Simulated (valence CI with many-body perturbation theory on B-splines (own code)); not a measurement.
Energy levels of Md87+

Calculated by relativistic CI+MBPT: four valence electrons over a frozen Dirac-Fock core [Ne], radial functions for each j: 11 s, 11 p, 10 d, 8 f, 5 g, 2 h, with the one-electron correlation potential Σ1 (screened to all orders), the two-electron term Σ2, the three-electron term Σ3, Breit, model QED; selected single and double excitations, second order for the rest, scaled by the run's own slope (own B-spline code, finite nucleus).

No measured spectrum was set against this ion. As an estimate, large intervals hold to a few tenths of a per cent, small ones and those within an open d or f shell to about a per cent. Among the levels kept, up to 630 cm⁻¹ of a level comes from second order outside the variational space, and about a tenth of that is noise between levels of different J, which matters for small intervals.

Levels 91 to 135 of 165, with energies above the lowest level, (3s^2 3p1/2^2) J=0. "Leading %" is the weight of the configuration and term that name the level; weights of strongly mixed levels are sums over their largest components and can fall short. In the jj column 3d3/2^4 stands for four electrons in 3d with j = 3/2. Lifetimes count E1, E2, E3, M1 and M2 decay at the calculated energies, and are blank where another channel may lead or the interval is too uncertain; long ones can be off by a factor of two.

| No. | Configuration | Term | J | E (eV) | Leading % | g | Second component | Lifetime | Leading jj |
| --- | --- | --- | --- | --- | --- | --- | --- | --- | --- |
| 91 | 3s.3p.3d2 | 3P° | 1 | 4703.3 | 21 | 0.992 | 17 % 3s.3p.3d2 3D° | 274 fs | 3s 3p1/2 3d3/2 3d5/2 (84 %) |
| 92 | 3p3.3d | 1P° | 1 | 4704.1 | 15 | 1.131 | 15 % 3s.3p.3d2 3D° | 155 fs | 3p1/2^2 3p3/2 3d5/2 (56 %) |
| 93 | 3s.3p.3d2 | 3P° | 0 | 4708.3 | 49 |  | 26 % 3s.3p.3d2 5D° | 304 fs | 3s 3p1/2 3d3/2 3d5/2 (98 %) |
| 94 | 3s.3p.3d2 | 5D° | 3 | 4725.4 | 13 | 1.189 | 9 % 3s.3p.3d2 3G° | 17.7 fs | 3s 3p1/2 3d3/2 3d5/2 (81 %) |
| 95 | 3s.3p.3d2 | 3P° | 2 | 4725.7 | 22 | 1.306 | 17 % 3s.3p.3d2 5D° | 21.2 fs | 3s 3p1/2 3d3/2 3d5/2 (100 %) |
| 96 | 3s.3p.3d2 | 3F° | 4 | 4735.4 | 31 | 1.204 | 14 % 3s.3p.3d2 5D° | 13.9 fs | 3s 3p1/2 3d3/2 3d5/2 (84 %) |
| 97 | 3s.3p.3d2 | 3F° | 2 | 4751.9 | 12 | 1.165 | 10 % 3s.3p.3d2 3P° | 12.8 fs | 3s 3p1/2 3d3/2 3d5/2 (84 %) |
| 98 | 3s.3p.3d2 | 3G° | 3 | 4752.6 | 23 | 1.030 | 16 % 3s.3p.3d2 1F° | 14.6 fs | 3s 3p1/2 3d3/2 3d5/2 (84 %) |
| 99 | 3s2.3d2 | 3F | 4 | 4762.1 | 76 | 1.169 | 23 % 3s2.3d2 1G | 305 fs | 3s^2 3d5/2^2 (98 %) |
| 100 | 3s.3p.3d2 | 1P° | 1 | 4770.1 | 13 | 1.096 | 10 % 3s.3p.3d2 3D° | 11.4 fs | 3s 3p1/2 3d3/2 3d5/2 (72 %) |
| 101 | 3s2.3d2 | 1D | 2 | 4777.7 | 47 | 1.182 | 45 % 3s2.3d2 3P | 276 fs | 3s^2 3d5/2^2 (98 %) |
| 102 | 3s2.3d2 | 1S | 0 | 4817.2 | 63 |  | 36 % 3s2.3d2 3P | 243 fs | 3s^2 3d5/2^2 (98 %) |
| 103 | 3p2.3d2 | 3F | 3 | 4992.5 | 34 | 1.057 | 19 % 3p2.3d2 5G | 602 fs | 3p1/2^2 3d3/2 3d5/2 (99 %) |
| 104 | 3s.3p.3d2 | 5D° | 4 | 5008.5 | 35 | 1.287 | 19 % 3s.3p.3d2 5F° | 294 fs | 3s 3p1/2 3d5/2^2 (99 %) |
| 105 | 3p2.3d2 | 3P | 2 | 5009.1 | 23 | 1.147 | 9 % 3p2.3d2 5P | 570 fs | 3p1/2^2 3d3/2 3d5/2 (99 %) |
| 106 | 3p2.3d2 | 1G | 4 | 5014.0 | 27 | 1.031 | 21 % 3p2.3d2 3H | 564 fs | 3p1/2^2 3d3/2 3d5/2 (99 %) |
| 107 | 3p2.3d2 | 3P | 1 | 5018.6 | 38 | 1.482 | 30 % 3p2.3d2 5D | 541 fs | 3p1/2^2 3d3/2 3d5/2 (99 %) |
| 108 | 3s.3p.3d2 | 3D° | 2 | 5030.8 | 25 | 1.340 | 18 % 3s.3p.3d2 3P° | 287 fs | 3s 3p1/2 3d5/2^2 (100 %) |
| 109 | 3s.3p.3d2 | 3G° | 5 | 5033.7 | 40 | 1.193 | 21 % 3s.3p.3d2 5G° | 362 fs | 3s 3p1/2 3d5/2^2 (100 %) |
| 110 | 3s.3p.3d2 | 3D° | 3 | 5054.7 | 30 | 1.208 | 22 % 3s.3p.3d2 3F° | 307 fs | 3s 3p1/2 3d5/2^2 (100 %) |
| 111 | 3s.3p.3d2 | 3G° | 4 | 5058.5 | 29 | 1.052 | 18 % 3s.3p.3d2 1G° | 306 fs | 3s 3p1/2 3d5/2^2 (99 %) |
| 112 | 3s.3p.3d2 | 3D° | 3 | 5061.5 | 36 | 1.141 | 16 % 3s.3p.3d2 3F° | 207 fs | 3s 3p1/2 3d5/2^2 (98 %) |
| 113 | 3s.3p.3d2 | 3F° | 2 | 5069.0 | 27 | 1.042 | 24 % 3s.3p.3d2 1D° | 233 fs | 3s 3p1/2 3d5/2^2 (98 %) |
| 114 | 3s.3p.3d2 | 3D° | 1 | 5070.5 | 30 | 1.153 | 16 % 3s.3p.3d2 3P° | 223 fs | 3s 3p1/2 3d5/2^2 (98 %) |
| 115 | 3s.3p.3d2 | 3P° | 0 | 5073.9 | 75 |  | 19 % 3s.3p.3d2 5D° | 261 fs | 3s 3p1/2 3d5/2^2 (99 %) |
| 116 | 3s.3p.3d2 | 3P° | 1 | 5100.7 | 47 | 1.280 | 20 % 3s.3p.3d2 1P° | 221 fs | 3s 3p1/2 3d5/2^2 (99 %) |
| 117 | 3p2.3d2 | 3F | 4 | 5362.4 | 34 | 1.169 | 13 % 3p2.3d2 5D | 344 fs | 3p1/2^2 3d5/2^2 (99 %) |
| 118 | 3s.3p3 | 3P° | 2 | 5373.2 | 50 | 1.456 | 20 % 3s.3p3 5S° | 23.3 fs | 3s 3p3/2^3 (99 %) |
| 119 | 3p2.3d2 | 3P | 2 | 5378.3 | 23 | 1.182 | 15 % 3p2.3d2 3F | 305 fs | 3p1/2^2 3d5/2^2 (99 %) |
| 120 | 3p2.3d2 | 3P | 0 | 5417.3 | 62 |  | 20 % 3p2.3d2 1S | 259 fs | 3p1/2^2 3d5/2^2 (99 %) |
| 121 | 3s.3p3 | 1P° | 1 | 5426.7 | 34 | 1.155 | 26 % 3s.3p3 3D° | 9.77 fs | 3s 3p3/2^3 (99 %) |
| 122 | 3p4 | 1D | 2 | 5665.9 | 20 | 1.283 | 16 % 3s.3p2.3d 5P | 23.1 fs | 3s 3p3/2^2 3d3/2 (69 %) |
| 123 | 3p4 | 3P | 1 | 5679.0 | 31 | 1.760 | 31 % 3s.3p2.3d 5P | 22.9 fs | 3s 3p3/2^2 3d3/2 (68 %) |
| 124 | 3s.3p2.3d | 3F | 3 | 5691.4 | 25 | 1.252 | 24 % 3s.3p2.3d 5D | 21.4 fs | 3s 3p3/2^2 3d3/2 (99 %) |
| 125 | 3p4 | 3P | 1 | 5696.1 | 47 | 1.411 | 12 % 3s.3p2.3d 5P | 9.79 fs | 3s 3p3/2^2 3d3/2 (52 %) |
| 126 | 3s.3p2.3d | 3F | 4 | 5698.7 | 43 | 1.191 | 22 % 3s.3p2.3d 5F | 21.8 fs | 3s 3p3/2^2 3d3/2 (99 %) |
| 127 | 3p4 | 1D | 2 | 5703.3 | 26 | 1.171 | 15 % 3s.3p2.3d 5D | 13.3 fs | 3s 3p3/2^2 3d3/2 (60 %) |
| 128 | 3s.3p2.3d | 3D | 1 | 5740.3 | 60 | 0.613 | 14 % 3s.3p2.3d 5F | 12.6 fs | 3s 3p3/2^2 3d3/2 (95 %) |
| 129 | 3s.3p2.3d | 3D | 2 | 5759.3 | 47 | 1.088 | 26 % 3s.3p2.3d 1D | 12.0 fs | 3s 3p3/2^2 3d3/2 (97 %) |
| 130 | 3s.3p2.3d | 3F | 3 | 5759.5 | 32 | 0.984 | 30 % 3s.3p2.3d 1F | 8.61 fs | 3s 3p3/2^2 3d3/2 (99 %) |
| 131 | 3s.3p2.3d | 3P | 0 | 5762.0 | 79 |  | 10 % 3s.3p2.3d 5D | 8.30 fs | 3s 3p3/2^2 3d3/2 (98 %) |
| 132 | 3s.3p2.3d | 3D | 1 | 5777.4 | 36 | 1.043 | 18 % 3s.3p2.3d 3P | 6.96 fs | 3s 3p3/2^2 3d3/2 (83 %) |
| 133 | 3s.3p2.3d | 3F | 2 | 5785.4 | 24 | 1.040 | 18 % 3s.3p2.3d 3D | 6.04 fs | 3s 3p3/2^2 3d3/2 (72 %) |
| 134 | 3p3.3d | 3F° | 2 | 5971.6 | 36 | 1.005 | 18 % 3p3.3d 3D° | 19.3 fs | 3p1/2 3p3/2^2 3d3/2 (79 %) |
| 135 | 3p3.3d | 5D° | 1 | 5979.9 | 39 | 1.015 | 36 % 3p3.3d 3D° | 16.3 fs | 3p1/2 3p3/2^2 3d3/2 (88 %) |

Where two levels of one J and parity lie close, their mixing, g and order are uncertain.

Run time: the calculation behind this needed 2.1 min of wall time on one thread of Arm Neoverse V1. The host was shared with other jobs, which can slow a run.
